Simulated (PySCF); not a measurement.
Dipole moment (D) of eight silicon and germanium compounds: PBE beside CAM-B3LYP, computed with PySCF for isolated molecules in the bases named; differences from unrounded values. The eight are the first of their class met in an unordered collection, after screening for sound electronic states; none was chosen by its value, except that the dipole had to exceed 0.05 D. Each molecule has one DFT geometry for both levels.

```
molecule                                                                                                            basis  CAM-B3LYP   PBE  difference
-------------------------------------------------------------------------------------------------------------  ----------  ---------  ----  ----------
silicon monoxide (OSi), SMILES [Si]=O (connectivity only; charge and spin as stated), neutral, multiplicity 1  def2-TZVPD       3.33  2.90       -0.44
Si(H)(F)(Cl)(OMe) (CH4ClFOSi), SMILES F[SiH](OC)Cl                                                              def2-TZVP       2.35  2.16       -0.19
C2H7NOSi2, SMILES O[SiH2]C1=NC[SiH2]1                                                                           def2-TZVP       3.23  2.89       -0.34
CH7ClOSi2, SMILES [SiH3]CO[SiH2]Cl                                                                              def2-TZVP       1.02  0.86       -0.16
F2H4O3Si2, SMILES O[Si]([SiH](F)F)(O)O                                                                          def2-TZVP       1.79  1.82        0.03
CH8N2OSi, SMILES CN[Si@@H](N)O                                                                                  def2-TZVP       0.97  0.83       -0.14
CH4F2OSi, SMILES C[Si](O)(F)F                                                                                   def2-TZVP       1.20  1.18       -0.02
C₃H₆N₂Si, SMILES C1([SiH2]N=CN=1)C                                                                              def2-TZVP       2.58  2.46       -0.12
```

PBE lies below CAM-B3LYP in 7 and above it in 1 of the eight; the mean signed difference is -0.17 and the largest -0.44 D.
